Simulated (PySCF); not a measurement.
# Excitation energy of At by level of theory

At [Xe] 4f14 5d10 6s2 6p5 (2P) → At [Xe] 4f14 5d10 6s2 6p4 6d1 (high-spin determinant), as a difference of total energies. Computed with PySCF 2.14 in aug-cc-pVTZ-DK3, with the spin-free X2C one-electron Hamiltonian (Gaussian nucleus). Correlated levels: valence: [Xe] 4f14 5d10 frozen. The calculations carry no spin-orbit coupling.

```csv
method,excitation energy (cm⁻¹)
UHF,62041
MP2 (valence),65831
SCS-MP2 (valence),66614
CCSD (valence),65628
CCSD(T) (valence),65645
```

Spin-orbit coupling is strong in these open shells (close to jj coupling). The scalar numbers leave it out and a first-order estimate fails, so it can dominate the gap to the real levels.

The promoted electron is Rydberg-like, and one or two diffuse shells describe it only roughly, which tends to raise the upper state.

One determinant can mix LS terms or lose the atom's symmetry, so its energy needn't be that of a pure term.
